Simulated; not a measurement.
The numbers below are computed, except where a source is named.
Task: Coulomb parameter of the 4d shell of neutral molybdenum in the model configuration [Kr] 4d4 5s1 5p1, as a second difference U = [E(n + 0.25) + E(n - 0.25) - 2 E(n)] / (0.25)^2 with all orbitals relaxed. "Bare": the charge of the atom changes with n. "Screened": the 5p shell takes up the change at fixed total charge, which measures U(4d,4d) + U(5p,5p) - 2 U(4d,5p). Level of theory: Dirac Kohn-Sham, BLYP, spin-unpolarised, spherical densities, point nucleus; open shells are shared between the two j in proportion to 2j + 1 (a radial shooting solver on a logarithmic mesh with Libxc functionals). Estimate both.

Result: U(bare) = 8.262 eV, U(screened by 5p) = 2.321 eV, against the Slater integral F0(4d,4d) = 13.486 eV with frozen orbitals. The step up makes a negative ion, whose loosely bound charge lowers the bare value.

Run times: 5 timed runs behind this took 0.1 to 0.12 s of wall time each (median 0.11 s), on one thread (processor not recorded).
